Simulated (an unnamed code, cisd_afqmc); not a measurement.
System: SiNH4, charge 0, doublet.
wB97X-D3(BJ)/def2-SVP geometry:
```xyz
6

N     -0.7310    -0.1021     0.9626
Si     0.2558     0.1764    -0.2591
H     -1.1968    -0.9927     1.1198
H      0.7084    -0.7646    -1.4100
H      1.1481    -1.5159    -2.4382
H      0.8769     1.5185    -0.3833
```
Charge 0, spin multiplicity 2.

Total energies in cc-pV(T+d)Z, 13 correlated electrons, 6 frozen orbitals. Radicals and triplets start from unrestricted determinants; spin-orbit coupling is neglected. Cores are frozen in correlated methods. No relativity. AFQMC is phaseless with a CISD trial state; ± is one standard error, without the phaseless bias. Outlying blocks are dropped, and bars are widened where a walk drifts. Over all cases where full CI ran beside it in this data, AFQMC minus full CI had a median of +0.1 mEh and passed +0.4 mEh in a tenth of the cases. The UHF reference of H4NSi (saddle point or complex, doublet) is spin-contaminated (<S^2> up to 0.09 over the pure value in the sets run).

```json
[
 {"method": "HF", "program": "unnamed code", "energy (Eh)": "-345.59924", "minus AFQMC/CISD (mEh)": "382.1 ± 0.4"},
 {"method": "MP2", "program": "unnamed code", "energy (Eh)": "-345.93781", "minus AFQMC/CISD (mEh)": "43.5 ± 0.4"},
 {"method": "CCSD", "program": "unnamed code", "energy (Eh)": "-345.96291", "minus AFQMC/CISD (mEh)": "18.4 ± 0.4"},
 {"method": "CCSD(T)", "program": "unnamed code", "energy (Eh)": "-345.97993", "minus AFQMC/CISD (mEh)": "1.4 ± 0.4"},
 {"method": "AFQMC/CISD", "program": "cisd_afqmc", "energy (Eh)": "-345.9813 ± 0.0004", "minus AFQMC/CISD (mEh)": "0.0"}
]
```

The unnamed code is a quantum-chemistry and plane-wave program.
